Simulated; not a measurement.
Results of a calculation; reference values are marked as such.
Correlation energies from several functionals, in hartree. Species: Rg [Rn] 5f14 6d10 7s1; Rb4+ [Ar] 3d10 4s2 4p3; Bk4+ [Rn] 5f7; Rf2+ [Rn] 5f14 7s2; Am2+ [Rn] 5f7. Level of theory: non-relativistic Kohn-Sham, PBE, spin-polarised, spherical densities, point nucleus (a radial shooting solver on a logarithmic mesh with Libxc functionals). Every spin shell is full or empty, so the densities are truly spherical. Functionals are evaluated on that one density, not self-consistently.

functional	Rg	Rb4+	Bk4+	Rf2+	Am2+
PW92	-12.087	-3.1305	-10.085	-11.119	-9.9571
VWN5	-12.133	-3.1455	-10.125	-11.163	-9.9966
PBEsol	-8.1628	-1.8860	-6.6990	-7.4487	-6.6259
LYP	-6.1981	-1.6388	-5.1600	-5.7077	-5.1168
P86	-8.2115	-1.8776	-6.7317	-7.4936	-6.6562
OP (B88)	-6.1180	-1.5782	-5.0867	-5.6234	-5.0377
TPSS	-7.3429	-1.6499	-6.0045	-6.6905	-5.9378
SCAN	-7.4014	-1.6505	-6.0564	-6.7678	-5.9934
B95	-9.1889	-2.0137	-7.5386	-8.3982	-7.4249
Tao-Mo	-7.2214	-1.5760	-5.8939	-6.5757	-5.8263

Run times: 5 timed runs behind this needed 0.27 to 0.57 s of wall time each (median 0.51 s), on one thread (processor not recorded).
